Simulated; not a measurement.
Species: Yb. Configuration: [Xe] 4f14 6s1 5d1 (not the ground configuration). All-electron calculation, scalar-relativistic Kohn-Sham, PBE, spin-unpolarised, spherical densities, finite nucleus; Fermi nuclear charge, rms radius 5.3108 fm. Program: a radial shooting solver on a logarithmic mesh with Libxc functionals.

Normalised radial functions P(r) = r R(r), r in bohr:

r              5s       5p       5d
0.004168   0.1379   0.0137   0.0001
0.006736   0.1650   0.0299   0.0003
0.01089    0.1618   0.0621   0.0012
0.01759    0.0904   0.1181   0.0040
0.02843   -0.0728   0.1900   0.0127
0.04595   -0.2472   0.2178   0.0349
0.07426   -0.1799   0.0772   0.0762
0.12       0.2330  -0.2290   0.1100
0.1939     0.3057  -0.2458   0.0515
0.3134    -0.4044   0.3032  -0.1140
0.5065    -0.3004   0.3409  -0.1476
0.8186     0.8298  -0.5507   0.0968
1.323      0.9465  -0.9393   0.3717
2.138      0.3092  -0.4950   0.4666
3.455      0.0291  -0.1002   0.4228
5.583      0.0005  -0.0059   0.3090
9.023      0.0000  -0.0001   0.1582
14.58      0.0000  0.0000   0.0469

5s: eigenvalue -54.624 eV, 4 radial nodes at r = 0.0236, 0.0939, 0.245, 0.578 bohr, <r> = 1.21 bohr, 90 % of the charge inside 1.75 bohr. 5p: eigenvalue -27.194 eV, 3 radial nodes at r = 0.0847, 0.247, 0.623 bohr, <r> = 1.45 bohr, 90 % of the charge inside 2.16 bohr. 5d: eigenvalue -0.720 eV, 2 radial nodes at r = 0.229, 0.703 bohr, <r> = 4.26 bohr, 90 % of the charge inside 7.74 bohr.

The run behind this needed 0.35 s (wall time) on one thread (processor not recorded).
